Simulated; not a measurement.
Born–Oppenheimer molecular dynamics of CH₁₁NOSi₂ (16 atoms, charge 0, multiplicity 1). It starts from a rough guess of a transition structure, not a stationary point.

The calculation used an electronic-structure code, UKS PBE/STO-3G.

```json
{"ensemble": "NVE (velocity Verlet)", "time step": "0.5 fs", "steps asked": "120", "starting velocities drawn for": "100 K", "seed": "211121"}
```

First frame:

```xyz
16
Properties=species:S:1:pos:R:3
Si -0.923 0.454 -0.485
N 0.284 -0.980 -1.486
H -2.054 -0.234 -1.105
H -1.543 1.122 0.686
C 0.087 1.848 -1.281
H 0.538 -1.197 -0.193
O 0.113 -0.679 0.898
Si 0.345 -0.975 2.457
H -0.121 -1.811 -1.892
H 1.131 -0.728 -1.973
H 1.087 1.909 -0.863
H 0.182 1.716 -2.354
H -0.399 2.803 -1.111
H 1.436 -0.133 2.958
H -0.881 -0.721 3.213
H 0.718 -2.393 2.531
```

**Question.** What does the run give?

**Answer.** All steps were run.

```json
{
  "steps done": "120",
  "time covered": "60 fs",
  "mean temperature over the second half": "425 K",
  "spread of the potential energy over the second half": "13.2 meV per atom",
  "mean potential energy of the second half above the start": "-36.8 meV per atom"
}
```

The conserved energy stayed within 0.29 meV per atom of its start (net change -0.25 meV per atom), so the integration is sound. The system heated up, since it started high on the potential surface and ran downhill. A run of 0.06 ps of so small a system gives no equilibrium averages. The orbitals stay closed-shell, which can raise the energy where a bond breaks towards radicals; this wasn't checked here. Limits of this set-up: minimal basis.

**Question.** What happens to the structure?

**Answer.** The step under study would form Si1–O7, N2–H6 and break Si1–N2, H6–O7. These pairs go: Si1–O7 2.07 → 1.92 Å, N2–H6 1.34 → 1.14 Å, Si1–N2 2.13 → 2.35 Å, H6–O7 1.28 → 1.52 Å. In the last frame they stand as after the step (other bonds may differ from the relaxed reactants and products). These pairs come and go: their bonding changes 6 times, last at 56 of 60 fs, so the outcome isn't settled. It ends as CH8OSi2 + H3N. Pairs count as bonded within 1.25 times the sum of covalent radii (0.12 Å more for H–H). This is one draw of velocities; another would differ in detail.

**Question.** How do temperature and energy run in time?

**Answer.** 
```json
{"time (fs)": "0.0", "T (K)": "100", "potential energy less start (eV)": "0.000", "conserved less start (meV/atom)": "0.00"}
{"time (fs)": "2.0", "T (K)": "195", "potential energy less start (eV)": "-0.175", "conserved less start (meV/atom)": "-0.16"}
{"time (fs)": "4.0", "T (K)": "287", "potential energy less start (eV)": "-0.339", "conserved less start (meV/atom)": "-0.07"}
{"time (fs)": "6.0", "T (K)": "429", "potential energy less start (eV)": "-0.598", "conserved less start (meV/atom)": "-0.13"}
{"time (fs)": "8.0", "T (K)": "515", "potential energy less start (eV)": "-0.756", "conserved less start (meV/atom)": "-0.26"}
{"time (fs)": "10.0", "T (K)": "415", "potential energy less start (eV)": "-0.569", "conserved less start (meV/atom)": "0.01"}
{"time (fs)": "12.0", "T (K)": "452", "potential energy less start (eV)": "-0.641", "conserved less start (meV/atom)": "-0.28"}
{"time (fs)": "14.0", "T (K)": "284", "potential energy less start (eV)": "-0.335", "conserved less start (meV/atom)": "-0.08"}
{"time (fs)": "16.0", "T (K)": "171", "potential energy less start (eV)": "-0.129", "conserved less start (meV/atom)": "-0.03"}
{"time (fs)": "18.0", "T (K)": "217", "potential energy less start (eV)": "-0.214", "conserved less start (meV/atom)": "-0.15"}
{"time (fs)": "20.0", "T (K)": "303", "potential energy less start (eV)": "-0.369", "conserved less start (meV/atom)": "-0.07"}
{"time (fs)": "22.0", "T (K)": "446", "potential energy less start (eV)": "-0.630", "conserved less start (meV/atom)": "-0.23"}
{"time (fs)": "24.0", "T (K)": "456", "potential energy less start (eV)": "-0.646", "conserved less start (meV/atom)": "-0.05"}
{"time (fs)": "26.0", "T (K)": "549", "potential energy less start (eV)": "-0.817", "conserved less start (meV/atom)": "-0.25"}
{"time (fs)": "28.0", "T (K)": "421", "potential energy less start (eV)": "-0.583", "conserved less start (meV/atom)": "-0.14"}
{"time (fs)": "30.0", "T (K)": "248", "potential energy less start (eV)": "-0.270", "conserved less start (meV/atom)": "-0.06"}
{"time (fs)": "32.0", "T (K)": "220", "potential energy less start (eV)": "-0.218", "conserved less start (meV/atom)": "-0.08"}
{"time (fs)": "34.0", "T (K)": "298", "potential energy less start (eV)": "-0.360", "conserved less start (meV/atom)": "-0.06"}
{"time (fs)": "36.0", "T (K)": "472", "potential energy less start (eV)": "-0.677", "conserved less start (meV/atom)": "-0.24"}
{"time (fs)": "38.0", "T (K)": "502", "potential energy less start (eV)": "-0.728", "conserved less start (meV/atom)": "-0.04"}
{"time (fs)": "40.0", "T (K)": "614", "potential energy less start (eV)": "-0.934", "conserved less start (meV/atom)": "-0.26"}
{"time (fs)": "42.0", "T (K)": "544", "potential energy less start (eV)": "-0.807", "conserved less start (meV/atom)": "-0.18"}
{"time (fs)": "44.0", "T (K)": "363", "potential energy less start (eV)": "-0.477", "conserved less start (meV/atom)": "-0.03"}
{"time (fs)": "46.0", "T (K)": "330", "potential energy less start (eV)": "-0.419", "conserved less start (meV/atom)": "-0.15"}
{"time (fs)": "48.0", "T (K)": "325", "potential energy less start (eV)": "-0.409", "conserved less start (meV/atom)": "-0.08"}
{"time (fs)": "50.0", "T (K)": "356", "potential energy less start (eV)": "-0.467", "conserved less start (meV/atom)": "-0.18"}
{"time (fs)": "52.0", "T (K)": "397", "potential energy less start (eV)": "-0.537", "conserved less start (meV/atom)": "-0.04"}
{"time (fs)": "54.0", "T (K)": "565", "potential energy less start (eV)": "-0.845", "conserved less start (meV/atom)": "-0.25"}
{"time (fs)": "56.0", "T (K)": "526", "potential energy less start (eV)": "-0.772", "conserved less start (meV/atom)": "-0.12"}
{"time (fs)": "58.0", "T (K)": "485", "potential energy less start (eV)": "-0.698", "conserved less start (meV/atom)": "-0.07"}
{"time (fs)": "60.0", "T (K)": "514", "potential energy less start (eV)": "-0.754", "conserved less start (meV/atom)": "-0.25"}
```

Run time: 11 min on 1 thread of Intel(R) Xeon(R) Platinum 8259CL CPU @ 2.50GHz (Skylake/Cascade Lake), on a shared host, peak memory 0.15 GiB.
